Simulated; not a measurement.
Program: an electronic-structure code. Geometries: PBE0-D4/def2-TZVP. ΔE: electronic, gas phase. CCSD(T)/CBS adds triple-zeta CCSD(T) − MP2 to the extrapolated MP2 energy (def2 sets, frozen cores). This one scheme is used for every species. DFT in def2-TZVPP. B3LYP here is the variant with VWN-RPA as its local correlation; programs differ in this. def2 core potentials past Kr. For In outer-core shells are correlated without core-valence functions, which leaves a few kJ/mol of doubt a bond. Each species was taken in one conformer, which may not be the lowest.

Reaction (substitution at a C–O bond): `COC=S` + `[OH][In]([F])[SH]` → `C[O][In]([F])[SH]` + `OC=S`

```csv
level,ΔE (eV)
ωB97M-V,0.24
B2PLYP,0.25
PBE,0.23
PBE0,0.24
B3LYP,0.24
CCSD/def2-TZVPP,0.24
CCSD(T)/def2-TZVPP,0.24
MP2/def2-QZVPP,0.26
```

(1) What does CCSD(T)/CBS give? (An estimate is asked.)

Largest T1 diagnostic among the species: 0.018.

Answers

(1) The calculation gave: +0.24 eV. The listed levels differ from it by 0.00, 0.01, -0.01, 0.00, 0.00, 0.00, 0.00, 0.02 eV.

CCSD(T)/CBS has its own doubt, a few kJ/mol and more with outer-core shells, so smaller differences from it don't rank the levels.

Wall-clock times of runs on species here (5 to 9 atoms): PBE0-D4/def2-TZVPP single point (4 runs), 1.3 to 2.9 s each; PBE0-D4/def2-TZVP vibrational analysis (3 runs), 22 s to 2 min each. They ran on 2 to 4 threads of various AMD EPYC and Intel Xeon processors. The hosts were shared, and the program was a development build.
